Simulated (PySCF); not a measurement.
An unknown gives this computed stick spectrum. The calculation used TDDFT PBE0/def2-SVPD, vertical, gas phase, core orbitals frozen in the response in PySCF. Geometries: GFN2-xTB, one conformer each.

```csv
state,λ (nm),f
S1,245.1,0.058
S2,228.9,0.0005
S3,223.5,0.126
S4,213.5,0.0013
S5,192.0,0.061
S6,190.0,0.014
S7,182.4,0.044
S8,180.2,0.016
```

Triplets computed (Tamm–Dancoff): 4.09, 4.44, 4.99 eV.

Task: Which structure fits?
A. `C=C1C[C@@]1(C)CC`
B. `FC(F)(F)P(P)P`
C. `CCC1=C(C)CC1`

Result: B. Its S1, at 5.06 eV, is the lowest among the candidates; the nearest of the others has S1 at 6.10 eV. S1 is HOMO→LUMO (92%). Löwdin shares by element: HOMO phosphorus 86%, carbon 4%; LUMO phosphorus 76%, carbon 6% (atoms not listed hold the other 19%). At the same level the other candidates give, for their lowest levels:
- `CCC1=C(C)CC1`: 203 nm (f 0.017); 188 nm (f 0.100); 181 nm (f 0.055); 175 nm (f 0.233); 172 nm (f 0.063); T1 4.34 eV; HOMO -6.46, LUMO 0.68 eV
- `C=C1C[C@@]1(C)CC`: 196 nm (f 0.001); 179 nm (f 0.005); 176 nm (f 0.029); 169 nm (f 0.428); 169 nm (f 0.054); T1 4.46 eV; HOMO -7.40, LUMO 0.32 eV

The values belong to the conformer `[F:1][C:2]([F:3])([F:4])[P:5]([PH2:6])[PH2:7]`: F1–C2–P5–P6 171°, H–P6–P5–C2 86°, H–P6–P5–C2 178°, H–P7–P5–C2 -175°, H–P7–P5–C2 -83°.

Timing: 3 timed runs behind this (TDDFT PBE0/def2-SVPD; inputs of 11 to 19 atoms) took 43 to 71 s of wall time each, on one thread of Arm Neoverse V1 or Arm Neoverse V2 (where recorded). Some hosts were shared, so the times are rough.
